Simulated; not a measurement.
The bohrium ion Bh2+ inside a hard spherical wall (all orbitals vanish at R), configuration held at [Rn] 5f14 6d4 7s1 and not refilled when levels cross. Calculated with a radial shooting solver on a logarithmic mesh with Libxc functionals: scalar-relativistic Kohn-Sham, PBE, spin-polarised, spherical densities, point nucleus; open shells are filled with parallel spins first (spin-orbit coupling, left out, can overturn this in heavy ions). Eigenvalues in eV for spin up, with the zero of energy where the potential of the charges vanishes at infinity; a dash marks a level that is unbound or too diffuse for the functional's potential to be trusted. A positive occupied level is held by the wall or, in an anion where self-interaction has pushed it up, behind a barrier. The pressure on the wall is -dE/dV.

R (bohr) = free: E (hartree) -41568.2926; kinetic (hartree) 53654.987; e(6p) -63.013; e(5f) -54.929; e(7s) -24.003; e(6d) -22.758; e(7p, empty) -14.225; e(7d, empty) -; pressure (GPa) 0
R (bohr) = 15: E (hartree) -41568.2926; kinetic (hartree) 53654.987; e(6p) -63.013; e(5f) -54.929; e(7s) -24.003; e(6d) -22.758; e(7p, empty) -14.225; e(7d, empty) -; pressure (GPa) < 0.0001
R (bohr) = 12: E (hartree) -41568.2926; kinetic (hartree) 53654.987; e(6p) -63.013; e(5f) -54.929; e(7s) -24.003; e(6d) -22.758; e(7p, empty) -14.225; e(7d, empty) -6.892; pressure (GPa) < 0.0001
R (bohr) = 10: E (hartree) -41568.2926; kinetic (hartree) 53654.987; e(6p) -63.013; e(5f) -54.929; e(7s) -24.003; e(6d) -22.758; e(7p, empty) -14.223; e(7d, empty) -6.771; pressure (GPa) < 0.0001
R (bohr) = 6: E (hartree) -41568.2884; kinetic (hartree) 53655.038; e(6p) -62.879; e(5f) -54.785; e(7s) -23.864; e(6d) -22.638; e(7p, empty) -13.541; e(7d, empty) -2.847; pressure (GPa) 0.555
R (bohr) = 5: E (hartree) -41568.2619; kinetic (hartree) 53655.274; e(6p) -62.366; e(5f) -54.220; e(7s) -23.223; e(6d) -22.148; e(7p, empty) -11.681; e(7d, empty) 2.592; pressure (GPa) 5.55
R (bohr) = 4: E (hartree) -41568.0863; kinetic (hartree) 53656.434; e(6p) -60.449; e(5f) -52.038; e(7s) -20.063; e(6d) -20.064; e(7p, empty) -4.892; e(7d, empty) 16.722; pressure (GPa) 56.9
R (bohr) = 3: E (hartree) -41566.8492; kinetic (hartree) 53662.906; e(6p) -53.797; e(5f) -44.269; e(7s) -3.934; e(6d) -10.968; e(7p, empty) 22.762; e(7d, empty) 60.125; pressure (GPa) 771
R (bohr) = 1.5: E (hartree) -41503.5487; kinetic (hartree) 53919.235; e(6p) 92.607; e(5f) 68.140; e(7s) 372.30; e(6d) 190.93; e(7p, empty) 492.64; e(7d, empty) 609.29; pressure (GPa) 220000

Cost: 9 timed runs behind this needed 0.47 to 0.56 s of wall time each (median 0.52 s), on one thread (processor not recorded).
